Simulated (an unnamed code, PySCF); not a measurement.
C₃H₄N₂, SMILES c1c[nH]cn1. Atoms are numbered in the order given.

```xyz
9

C      0.1284    -1.1673     0.0000
C     -1.0586    -0.4641     0.0000
N     -0.6847     0.8609     0.0000
C      0.6813     0.8985     0.0000
N      1.1988    -0.3100     0.0000
H      0.2624    -2.2494     0.0000
H     -2.1021    -0.7722     0.0000
H     -1.3112     1.6578     0.0000
H      1.2373     1.8373     0.0000
```

Geometry: r2SCAN-D4/def2-SVP.

Two levels are set side by side: PBE-D3(BJ)/def2-SVP (unnamed code) and r2SCAN-D4/def2-SVP (unnamed code). Each level has its own optimised geometry; the coordinates shown are those of the second. Frequencies come from the Hessian of PySCF at each geometry. Differences are taken from unrounded values.

| quantity | r2SCAN-D4 |
|---|---|
| mean bond length (Å) | 1.232 |
| bond C1–C2 (Å) | 1.380 |
| bond C1–N5 (Å) | 1.371 |
| bond C2–N3 (Å) | 1.377 |
| bond N3–C4 (Å) | 1.367 |
| bond C4–N5 (Å) | 1.315 |
| bond C1–H6 (Å) | 1.090 |
| bond C2–H7 (Å) | 1.088 |
| bond N3–H8 (Å) | 1.014 |
| bond C4–H9 (Å) | 1.091 |
| highest harmonic wavenumber (cm⁻¹) | 3642 |
| mean harmonic wavenumber (cm⁻¹) | 1487 |
| zero-point energy (kcal/mol) | 44.63 |

Question: What does PBE-D3(BJ) give, and how far is it from r2SCAN-D4? (Estimate from the structure and the level; the computed values follow.)

Answer: 
| quantity | PBE-D3(BJ) | PBE-D3(BJ) minus r2SCAN-D4 |
|---|---|---|
| mean bond length (Å) | 1.239 | 0.007 |
| bond C1–C2 (Å) | 1.387 | 0.007 |
| bond C1–N5 (Å) | 1.377 | 0.006 |
| bond C2–N3 (Å) | 1.382 | 0.005 |
| bond N3–C4 (Å) | 1.373 | 0.006 |
| bond C4–N5 (Å) | 1.323 | 0.008 |
| bond C1–H6 (Å) | 1.097 | 0.007 |
| bond C2–H7 (Å) | 1.095 | 0.007 |
| bond N3–H8 (Å) | 1.021 | 0.007 |
| bond C4–H9 (Å) | 1.098 | 0.007 |
| highest harmonic wavenumber (cm⁻¹) | 3558 | -84 |
| mean harmonic wavenumber (cm⁻¹) | 1451 | -36 |
| zero-point energy (kcal/mol) | 43.55 | -1.08 |
